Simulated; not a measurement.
`OC1([SiH3])[SiH2]S1` + `OC(O)(O)O` → `OC(O)(O)O[SiH3]` + `OC1[SiH2]S1`  (ligand exchange at the Si–C bond)

Calculated with an electronic-structure code (gas phase, PBE0-D4/def2-TZVP geometries, no zero-point term in ΔE). CBS: MP2 limit from def2 TZ/QZ plus the TZ coupled-cluster correction, frozen cores. DFT in def2-TZVPP. Each species was taken in one conformer, which may not be the lowest.

`OC1([SiH3])[SiH2]S1`:

Cartesian coordinates in Å:
```
O 1.564 0.816 0.468
C 0.434 0.066 0.177
Si 0.049 0.071 -1.661
Si -0.924 -0.252 1.410
S 0.432 -1.729 0.831
H 1.726 0.813 1.418
H -0.057 1.472 -2.148
H -1.255 -0.617 -1.840
H 1.112 -0.640 -2.416
H -0.735 0.361 2.746
H -2.346 -0.360 1.015
```

`OC(O)(O)O`:

Cartesian coordinates in Å:
```
O -0.269 0.670 -1.178
C 0.000 0.000 0.000
O 1.288 0.184 0.466
O -0.158 -1.350 -0.249
O -0.861 0.496 0.961
H -0.365 1.603 -0.960
H 1.871 -0.340 -0.093
H -0.966 -1.452 -0.763
H -0.540 0.188 1.816
```

`OC(O)(O)O[SiH3]`:

```xyz
12

O    -0.830   -1.287   -0.125
C    -0.832    0.097   -0.059
O    -1.905    0.463    0.736
O    -0.919    0.586   -1.345
O     0.322    0.612    0.490
Si    1.837    0.014    0.146
H    -1.083   -1.616    0.744
H    -1.787    1.391    0.964
H    -1.663    0.142   -1.766
H     2.762    1.060    0.639
H     2.079   -1.251    0.885
H     2.020   -0.210   -1.307
```

`OC1[SiH2]S1`:

Z-matrix (Å, degrees):
```
C
Si 1 1.849
S 1 1.893 2 67.8
O 1 1.380 2 118.6 3 -109.8
H 1 1.089 2 120.1 3 100.0
H 2 1.478 1 117.8 3 108.1
H 2 1.480 1 120.1 3 -106.6
H 4 0.963 1 109.1 2 151.1
```

| level | ΔE (kcal/mol) |
| --- | --- |
| ωB97X-V | -20.1 |
| PBE0 | -18.0 |
| MP2/def2-QZVPP | -19.1 |
| HF/CBS(def2) | -26.0 |

Problem. What does CCSD(T)/CBS give? (Estimate.)

Solution. Computed: -19.1 kcal/mol. The listed levels differ from it by -1.0, 1.1, 0.0, -6.9 kcal/mol.

Largest T1 diagnostic among the species: 0.014.

From PBE to PBE0 (25 % exact exchange), in def2-TZVPP and without D4, ΔE moves by −1.4 kcal/mol. In def2-TZVPP, CCSD(T) changes the Hartree–Fock value by +6.2 kcal/mol (the triples alone add +1.2 kcal/mol) and MP2 changes it by +6.4 kcal/mol. The D4 term adds +1.3 kcal/mol with B3LYP and +0.6 kcal/mol with PBE0; it sums over pairs of atoms, weighted by their polarisabilities, and B3LYP, whose exchange is more repulsive, gets the larger term.

B3LYP here is the variant with VWN-RPA as its local correlation; programs differ in this.

CCSD(T)/CBS has its own doubt, a few kJ/mol and more with outer-core shells, so smaller differences from it don't rank the levels.

Wall times of runs on species here (8 to 12 atoms): PBE0-D4/def2-TZVPP single point (4 runs), 3 to 7.5 s each on 2 to 4 threads; wB97X-V/def2-TZVPP single point (4 runs), 7.5 to 18 s each on 2 to 4 threads; MP2/def2-QZVPP single point (4 runs), 19 to 47 s each on 2 to 4 threads; PBE0-D4/def2-TZVP relaxation (4 runs), 26 to 75 s each on 2 to 4 threads; PBE0-D4/def2-TZVP vibrational analysis (2 runs), 2 to 2.4 min each on 2 threads; CCSD(T)/def2-TZVPP single point (4 runs), 63 s to 5.5 min each on 2 to 4 threads. They ran on various Arm Neoverse processors. The hosts were shared with other jobs. The program was a development build.
